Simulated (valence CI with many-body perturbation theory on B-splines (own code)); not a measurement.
# Valence orbitals of Pu XLV

Computed by valence CI with perturbative core correlation (CI+MBPT): four valence electrons over a frozen Dirac-Fock core [Kr] 4d10, radial functions for each j: 8 s, 8 p, 9 d, 9 f, 6 g, 3 h, 2 i, with the one-electron correlation potential Σ1 (screened to all orders), the two-electron term Σ2, the three-electron term Σ3, Breit, model QED; selected single and double excitations, second order for the rest, scaled by the run's own slope (own B-spline code, finite nucleus).

No measured spectrum was set against this ion. As an estimate, large intervals hold to a few tenths of a per cent, small ones and those within an open d or f shell to about a per cent. Core correlation moves these levels by up to 8900 cm⁻¹, and in measured spectra 5 to 20 % of such shifts remained as error; rates that hang on mixing are uncertain with them. Only levels of the ground parity were solved; by the run's estimate the other parity begins above the list, which can be wrong where configurations are misplaced.

These are the spectroscopic orbitals of the CI (the correlating ones are not listed), shaped by the core and the other valence electrons. h is the expectation value of the core's Dirac-Fock operator, without the valence repulsion; Σ1 is computed up to l = 3 at one energy for each symmetry, that of its lowest orbital but kept below the first core excitation, so for empty shells it is not the orbital's own correlation shift; Breit and QED include the response of the core, and the two lowest orbitals of each symmetry also the frequency dependence of Breit exchange, which makes a step in that column.

| Orbital | h (hartree) | Σ1 (cm⁻¹) | Breit (cm⁻¹) | QED (cm⁻¹) | ⟨r⟩ (bohr) |
| --- | --- | --- | --- | --- | --- |
| 5s1/2 | -70.408 | -21439 | 12487 | 9619 | 0.5323 |
| 6s1/2 | -44.953 | -7395 | 6118 | 4784 | 0.8351 |
| 7s1/2 | -31.272 | -3704 | 3493 | 2790 | 1.200 |
| 5p1/2 | -67.501 | -20553 | 18797 | 1095 | 0.5390 |
| 6p1/2 | -43.433 | -7527 | 9732 | 578 | 0.8448 |
| 7p1/2 | -30.367 | -3809 | 5550 | 340 | 1.218 |
| 5p3/2 | -62.963 | -15599 | 9408 | 1551 | 0.5809 |
| 6p3/2 | -41.094 | -6341 | 5034 | 839 | 0.8946 |
| 7p3/2 | -28.995 | -3335 | 3372 | 499 | 1.277 |
| 5d3/2 | -58.513 | -16058 | 7460 | -466 | 0.5869 |
| 6d3/2 | -38.706 | -6750 | 4139 | -248 | 0.9121 |
| 7d3/2 | -27.565 | -3610 | 2494 | -146 | 1.306 |
| 5d5/2 | -57.601 | -15036 | 4859 | -75.7 | 0.5975 |
| 6d5/2 | -38.222 | -6385 | 2666 | -34.0 | 0.9246 |
| 7d5/2 | -27.276 | -3427 | 1637 | -17.9 | 1.321 |
| 4f5/2 | -88.002 | -32985 | 5687 | -1557 | 0.2929 |
| 5f5/2 | -52.471 | -15972 | 2621 | -496 | 0.5889 |
| 4f7/2 | -87.346 | -31767 | 1226 | -1073 | 0.2965 |
| 5f7/2 | -52.21 | -15494 | 904 | -321 | 0.5926 |
| 5g7/2 | -47.78 |  | -78.6 | -192 | 0.5631 |
| 5g9/2 | -47.708 |  | -685 | -129 | 0.5646 |

Among the shells of the start configuration 4f4, Σ1 is largest in size for 4f5/2, where it is 0.17 % of h.

Lowest root of each symmetry, sizes in configuration state functions:

| J | Parity | Roots | Reference | Variational | Second order | Change by selected CI (cm⁻¹) | Change by second order (cm⁻¹) |
| --- | --- | --- | --- | --- | --- | --- | --- |
| 0 | even | 4 | 14 | 9635 | 2225 | -11414 | -1 |
| 1 | even | 6 | 30 | 23069 | 10100 | -7396 | -4 |
| 2 | even | 11 | 52 | 24826 | 26183 | -8869 | -27 |
| 3 | even | 10 | 54 | 23529 | 38327 | -7747 | -77 |
| 4 | even | 12 | 59 | 24085 | 42531 | -6993 | -62 |
| 5 | even | 10 | 48 | 23632 | 40664 | -6008 | -57 |
| 6 | even | 9 | 39 | 24048 | 33583 | -6359 | -69 |
| 7 | even | 6 | 25 | 23258 | 24148 | -6430 | -48 |
| 8 | even | 6 | 18 | 24029 | 12575 | -6534 | -14 |
| 9 | even | 2 | 7 | 17863 | 8170 | -6337 | -7 |
| 10 | even | 2 | 3 | 13341 | 4065 | -6640 | -3 |

Time and hardware: the run behind this took 3.6 min of wall time on one thread of Intel Xeon at 2.3 GHz. The host was shared with other jobs.
